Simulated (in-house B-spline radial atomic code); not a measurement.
Response and correlation along the 60-electron series, closed shell [Kr] 4d10 4f14; the second-order energy is extrapolated in partial waves. Computed with a B-spline radial code for spherical atoms: relativistic RPA and second-order many-body perturbation theory on Dirac-Hartree-Fock.

For ions that NIST doesn't list, the configuration is carried over from the isoelectronic series.

```json
{"ion": "Cn52+", "Z": "112", "dipole polarisability (bohr³)": "0.0078737", "quadrupole polarisability (bohr⁵)": "0.00087692", "ratio of RPA to uncoupled dipole": "0.95094", "second order correlation energy (Eh)": "-4.4227", "C6 of two such ions (Eh bohr⁶)": "0.00293"}
{"ion": "Fl54+", "Z": "114", "dipole polarisability (bohr³)": "?", "quadrupole polarisability (bohr⁵)": "?", "ratio of RPA to uncoupled dipole": "?", "second order correlation energy (Eh)": "?", "C6 of two such ions (Eh bohr⁶)": "?"}
{"ion": "Mc55+", "Z": "115", "dipole polarisability (bohr³)": "0.0067233", "quadrupole polarisability (bohr⁵)": "0.00068825", "ratio of RPA to uncoupled dipole": "0.95107", "second order correlation energy (Eh)": "-4.465", "C6 of two such ions (Eh bohr⁶)": "0.0023229"}
{"ion": "Lv56+", "Z": "116", "dipole polarisability (bohr³)": "0.0063906", "quadrupole polarisability (bohr⁵)": "0.00063681", "ratio of RPA to uncoupled dipole": "0.95109", "second order correlation energy (Eh)": "-4.4807", "C6 of two such ions (Eh bohr⁶)": "0.0021556"}
{"ion": "Ts57+", "Z": "117", "dipole polarisability (bohr³)": "?", "quadrupole polarisability (bohr⁵)": "?", "ratio of RPA to uncoupled dipole": "?", "second order correlation energy (Eh)": "?", "C6 of two such ions (Eh bohr⁶)": "?"}
{"ion": "Og58+", "Z": "118", "dipole polarisability (bohr³)": "0.0057899", "quadrupole polarisability (bohr⁵)": "0.00054765", "ratio of RPA to uncoupled dipole": "0.9511", "second order correlation energy (Eh)": "-4.5148", "C6 of two such ions (Eh bohr⁶)": "0.0018633"}
```

(1) Fill in the row of Fl54+.

(2) Fill in the row of Ts57+.

(3) How fast does the dipole polarisability fall along the series?

## Answers

(1) dipole polarisability (bohr³): 0.0070799; quadrupole polarisability (bohr⁵): 0.00074497; ratio of RPA to uncoupled dipole: 0.95103; second order correlation energy (Eh): -4.4501; C6 of two such ions (Eh bohr⁶): 0.0025065.

(2) dipole polarisability (bohr³): 0.0060801; quadrupole polarisability (bohr⁵): 0.00059011; ratio of RPA to uncoupled dipole: 0.9511; second order correlation energy (Eh): -4.4972; C6 of two such ions (Eh bohr⁶): 0.0020029.

(3) From 0.007874 to 0.00579 bohr³; a fit of its logarithm against log Z from Z = 112 to 118 has slope -5.89.

Cost: 6 timed runs behind this needed 9 to 18 s of wall time each (median 16 s), on one thread (processor not recorded).
